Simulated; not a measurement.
The rutherfordium ion Rf2+ inside a hard spherical wall (all orbitals vanish at R), configuration held at [Rn] 5f14 7s2 and not refilled when levels cross. Method: scalar-relativistic Kohn-Sham, r2SCAN, spin-unpolarised, spherical densities, finite nucleus; meta-GGA in the generalised Kohn-Sham scheme; Fermi nuclear charge, rms radius 5.95 fm (estimated from 0.836 A^(1/3) + 0.57 fm); computed with a radial shooting solver on a logarithmic mesh with Libxc functionals. Eigenvalues in eV, with the zero of energy where the potential of the charges vanishes at infinity; a dash marks a level that is unbound or too diffuse for the functional's potential to be trusted. A positive occupied level is held by the wall or, in an anion where self-interaction has pushed it up, behind a barrier. The pressure on the wall is -dE/dV.

[
 {"R (bohr)": "free", "E (hartree)": "-38464.9172", "kinetic (hartree)": "48113.371", "e(6s)": "-97.723", "e(6p)": "-52.941", "e(5f)": "-36.854", "e(7s)": "-20.364", "e(6d, empty)": "-18.085", "e(7p, empty)": "-12.294", "pressure (GPa)": "0"},
 {"R (bohr)": "20", "E (hartree)": "-38464.9172", "kinetic (hartree)": "48113.371", "e(6s)": "-97.723", "e(6p)": "-52.941", "e(5f)": "-36.854", "e(7s)": "-20.364", "e(6d, empty)": "-18.085", "e(7p, empty)": "-12.294", "pressure (GPa)": "< 0.0001"},
 {"R (bohr)": "12", "E (hartree)": "-38464.9172", "kinetic (hartree)": "48113.371", "e(6s)": "-97.723", "e(6p)": "-52.941", "e(5f)": "-36.854", "e(7s)": "-20.364", "e(6d, empty)": "-18.085", "e(7p, empty)": "-12.294", "pressure (GPa)": "< 0.0001"},
 {"R (bohr)": "6", "E (hartree)": "-38464.9056", "kinetic (hartree)": "48113.501", "e(6s)": "-97.420", "e(6p)": "-52.652", "e(5f)": "-36.552", "e(7s)": "-20.041", "e(6d, empty)": "-17.815", "e(7p, empty)": "-11.235", "pressure (GPa)": "1.31"},
 {"R (bohr)": "3.5", "E (hartree)": "-38464.1839", "kinetic (hartree)": "48117.682", "e(6s)": "-92.536", "e(6p)": "-48.132", "e(5f)": "-31.512", "e(7s)": "-8.547", "e(6d, empty)": "-11.376", "e(7p, empty)": "10.708", "pressure (GPa)": "242"},
 {"R (bohr)": "2.5", "E (hartree)": "-38459.8407", "kinetic (hartree)": "48138.694", "e(6s)": "-79.085", "e(6p)": "-33.461", "e(5f)": "-16.343", "e(7s)": "38.800", "e(6d, empty)": "12.237", "e(7p, empty)": "79.277", "pressure (GPa)": "4190"},
 {"R (bohr)": "1.5", "E (hartree)": "-38396.7440", "kinetic (hartree)": "48383.506", "e(6s)": "33.704", "e(6p)": "116.66", "e(5f)": "85.337", "e(7s)": "420.95", "e(6d, empty)": "217.02", "e(7p, empty)": "536.20", "pressure (GPa)": "222000"}
]

Time and hardware: 7 timed runs behind this took 0.19 to 0.24 s of wall time each (median 0.22 s), on one thread (processor not recorded).
